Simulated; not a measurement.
Consider the ligand exchange at a Zn–N bond: `C[NH][ZnH]` + HBr → `[ZnH][Br]` + CH₃NH₂.

Isolated molecules relaxed with PBE0-D4/def2-TZVP; ΔE leaves out vibrations. CCSD(T)/CBS is the MP2 limit (def2-TZVPP, def2-QZVPP) plus CCSD(T) − MP2 in def2-TZVPP, frozen cores. For Br outer-core shells are correlated without core-valence functions, which leaves a few kJ/mol of doubt a bond. Scalar relativity is left out up to krypton.

| species | CCSD(T)/CBS(def2) energy (Eh) |
| --- | --- |
| `C[NH][ZnH]` | -1874.12279 |
| HBr | -2573.91920 |
| `[ZnH][Br]` | -4352.34557 |
| CH₃NH₂ | -95.75281 |

Task: Work out ΔE.

Result: ΔE = (-4352.34557) + (-95.75281) − (-1874.12279) − (-2573.91920) = -0.05639 Eh = -1.53 eV.

Largest T1 diagnostic among the species: 0.015.

Leaving LDA and LC-ωPBE aside and taking each functional with its dispersion term where it has one, the values, not all of them listed here, spread over 0.27 eV, from BHLYP-D4 to BLYP-D4. LDA lies +0.12 eV from PBE without D4. From r2SCAN to r2SCAN0 (25 % exact exchange), in def2-TZVPP and without D4, ΔE moves by −0.10 eV. The D4 term adds +0.03 eV with B3LYP and +0.02 eV with PBE0; it sums over pairs of atoms, weighted by their polarisabilities, and B3LYP, whose exchange is more repulsive, gets the larger term.

B3LYP here is the variant with VWN-RPA as its local correlation; programs differ in this.

Wall times of runs on species here (2 to 8 atoms): BLYP-D4/def2-TZVPP single point (4 runs), 0.44 to 1.3 s each; BHLYP-D4/def2-TZVPP single point (4 runs), 0.4 to 2.1 s each; MP2/def2-QZVPP single point, 4.9 s; PBE0-D4/def2-TZVP vibrational analysis (3 runs), 3.5 to 59 s each. They ran on 2 threads of AMD EPYC 7R13 or Intel Xeon Platinum 8581C (where recorded). Some hosts were shared, so the times are rough. The program was a development build.
